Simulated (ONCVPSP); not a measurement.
**Building the ONCV potential for erbium (PBE, scalar-relativistic).**

Er (Z = 68), optimised norm-conserving Vanderbilt (ONCV), made with ONCVPSP 4.0.1 (PBE, scalar-relativistic). Core [Kr] 4d10, reference 4f11 5s2 5p6 5d1 6s2. Waves: 5s+6s: rc 1.70 bohr, ncon 4, nbas 8, qcut 6.6 1/bohr, 2 projectors; 5p: rc 2.05 bohr, ncon 4, nbas 7, qcut 6.4 1/bohr, 2 projectors, debl 0.8 Ha; 5d: rc 2.60 bohr, ncon 4, nbas 9, qcut 6.6 1/bohr, 2 projectors, debl 2 Ha; 4f: rc 1.00 bohr, ncon 3, nbas 7, qcut 16 1/bohr, 2 projectors, debl 1.8 Ha. Local part: polynomial inside 0.95 bohr (lpopt 1, dvloc0 0 Ha). Core correction: Teter function, fcfact 2.25, rcfact 1.75.

In the p channel the program set the typed energies aside and used -1.094, 0.250 Ha.

All-electron outer shells of the reference configuration (PBE, scalar-relativistic, ld1.x):

```json
{"shell": "4d", "level (eV)": "-172.63", "outermost node (bohr)": "0.25", "outermost maximum (bohr)": "0.51"}
{"shell": "5s", "level (eV)": "-56.02", "outermost node (bohr)": "0.60", "outermost maximum (bohr)": "1.10"}
{"shell": "5p", "level (eV)": "-29.76", "outermost node (bohr)": "0.65", "outermost maximum (bohr)": "1.26"}
{"shell": "4f", "level (eV)": "-9.48", "outermost node (bohr)": "–", "outermost maximum (bohr)": "0.51"}
{"shell": "6s", "level (eV)": "-4.41", "outermost node (bohr)": "1.49", "outermost maximum (bohr)": "3.22"}
{"shell": "5d", "level (eV)": "-2.09", "outermost node (bohr)": "0.73", "outermost maximum (bohr)": "1.88"}
```

Does the generator finish with these settings?

Yes, a potential is produced and its reference levels are reproduced.

Estimate the cutoffs (Ha) at which the residual kinetic energy of the hardest occupied pseudo-wave falls to 1 and 0.1 mHa per electron.

113 Ha and 124 Ha.

Does the potential have ghost states?

Ghosts flagged at negative energy: s at -18.6 eV; GHOST(+) flagged for p at 148.7 eV. A true bound ghost makes a file unfit for plane-wave use.

Which valence shell sets the plane-wave cutoff?

4f: 113 Ha for 1 mHa per electron, against 17 Ha for 5s.

Its largest configuration-test error is -50 meV (4f12 5s2 5p6 5d0 6s0). 3 of 4 tests not solved or not reliable. Not counted: 4f12 5s2 5p6 5d0 6s2 (all-electron energy unsafe for a near-neutral lanthanide with less than one 5d electron, printed error -80 meV); 4f12 5s2 5p6 5d0 6s1 (all-electron energy unsafe for a near-neutral lanthanide with less than one 5d electron, printed error -55 meV); 4f12 5s2 5p6 5d0 6s0 6p1 (all-electron energy unsafe for a near-neutral lanthanide with less than one 5d electron, printed error -53 meV).

Timing: the ONCVPSP run behind this took 12 s of wall time on one thread (processor not recorded).
